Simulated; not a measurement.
**Worked example: CH6Cl2Si2 + C2H2Cl4 → CH7ClSi2 + C2HCl5**

Species: CH6Cl2Si2 `C[SiH2][SiH](Cl)Cl`, singlet; C2H2Cl4 (1,1,1,2-tetrachloroethane) `ClCC(Cl)(Cl)Cl`, singlet; CH7ClSi2 `C[SiH2][SiH2]Cl`, singlet; C2HCl5 (pentachloroethane) `ClC(Cl)C(Cl)(Cl)Cl`, singlet. The partners trade Cl for H: Si–Cl and C–H bonds give way to Si–H and C–Cl.

Shapes, held fixed at every level: PBE0-D4/def2-TZVP. Flexible molecules stand in one conformer, not always the lowest. Programs: an electronic-structure code. Electronic energies: no zero-point or thermal term.

At CCSD(T)/CBS estimate; 1 Eh = 2625.50 kJ/mol:

| species | energy (Eh) |
| --- | --- |
| CH6Cl2Si2 | -1539.489610 |
| C2H2Cl4 | -1916.407710 |
| CH7ClSi2 | -1080.252098 |
| C2HCl5 | -2375.573795 |

**Question.** Work out ΔE of the reaction at this level.

**Answer.** 
1. Products less reactants: (-1080.252098) + (-2375.573795) − [(-1539.489610) + (-1916.407710)] = 0.071427 Eh = +187.5 kJ/mol.

Other levels give +182.2 (PBE-D4/def2-TZVPP) to +207.6 kJ/mol (HF/def2-TZVPP). No measured value is set beside it here. The CBS estimate extrapolates MP2 from def2-TZVPP and def2-QZVPP and adds CCSD(T) − MP2 in the triple-zeta set, cores frozen.

Timing: 27 of the runs behind this (inputs of 8 to 11 atoms) took 1.9 s to 4 min of wall time each (median 8 s), on 2 to 4 threads of AMD EPYC 7R13 or Arm Neoverse V1 (where recorded), plus one NVIDIA H100 GPU for 7 of the runs. Some hosts and some GPUs were shared, so the times are rough. The program was a development build.
